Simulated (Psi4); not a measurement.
HgI2 (SMILES [I][Hg][I]), singlet, geometry from GFN2-xTB (such geometries of metal compounds can be far from the true shape) (core potentials on Hg, I).

Here is a job for Psi4.
```
memory 2 GB

molecule {
0 1
Hg    0.00000000    0.00000000    0.00000000
I     0.00000000    0.00000000    2.59145947
I    -0.00000000   -0.00000000   -2.59145947
}

set {
  basis def2-tzvp
}

energy('scf')
print_variables()
```

Q: What is the computed number of basis functions (HF/def2-TZVP in Psi4 1.11)?

A: 143

Q: Predict the dipole moment from HF/def2-TZVP.

A: 0.00 D

Q: What nuclear repulsion energy does HF/def2-TZVP give?

A: 268.0131 Eh

Q: Estimate the total energy that HF/def2-TZVP returns for this input.

A: -745.9493 Eh
